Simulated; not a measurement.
Values are calculated unless marked as measured or tabulated.
At XV, configuration [Xe] 4f14 5d3 (the NIST ground configuration). Code: a radial shooting solver on a logarithmic mesh with Libxc functionals. Model: non-relativistic Kohn-Sham, LDA (Slater exchange, Perdew-Wang correlation), spin-unpolarised, spherical densities, point nucleus; relativity is left out, which matters for an element this heavy.

Unscreened Slater integrals over Kohn-Sham orbitals (hartree). Empty in this configuration: 6s.

\begin{tabular}{lr}
integral & value \\ \hline
F0(5d,5d) & 0.93563 \\
F2(5d,5d) & 0.50269 \\
F4(5d,5d) & 0.34570 \\
F0(5d,5p) & 0.97712 \\
F2(5d,5p) & 0.52329 \\
G1(5d,5p) & 0.66189 \\
G3(5d,5p) & 0.42128 \\
F0(5d,5s) & 0.99407 \\
G2(5d,5s) & 0.51104 \\
F0(5d,4f) & 1.1748 \\
F2(5d,4f) & 0.32883 \\
F4(5d,4f) & 0.16245 \\
G1(5d,4f) & 0.097394 \\
G3(5d,4f) & 0.10165 \\
G5(5d,4f) & 0.084706 \\
F0(5d,6s) & 0.68552 \\
G2(5d,6s) & 0.092404 \\
F0(5p,5p) & 1.0266 \\
F2(5p,5p) & 0.55860 \\
F0(5p,5s) & 1.0471 \\
G1(5p,5s) & 0.72993 \\
F0(5p,4f) & 1.2667 \\
F2(5p,4f) & 0.38718 \\
G2(5p,4f) & 0.11890 \\
G4(5p,4f) & 0.10958 \\
F0(5p,6s) & 0.69926 \\
G1(5p,6s) & 0.067036 \\
F0(5s,5s) & 1.0693 \\
F0(5s,4f) & 1.3088 \\
G3(5s,4f) & 0.12533 \\
F0(5s,6s) & 0.70490 \\
G0(5s,6s) & 0.046869 \\
F0(4f,4f) & 2.2444 \\
F2(4f,4f) & 1.1483 \\
F4(4f,4f) & 0.73914 \\
F6(4f,4f) & 0.53745 \\
F0(4f,6s) & 0.77721 \\
G3(4f,6s) & 0.033229 \\
F0(6s,6s) & 0.58863 \\
\end{tabular}

Derived for the open shells (J is the average intra-shell exchange parameter used in DFT+U). 5d: Racah B = F2/49 - 5 F4/441 = 0.006339 hartree, C = 35 F4/441 = 0.02744 hartree, C/B = 4.33, F4/F2 = 0.688, J = (F2 + F4)/14 = 0.06060 hartree.

Time and hardware: the run behind this took 0.13 s of wall time on one thread (processor not recorded).
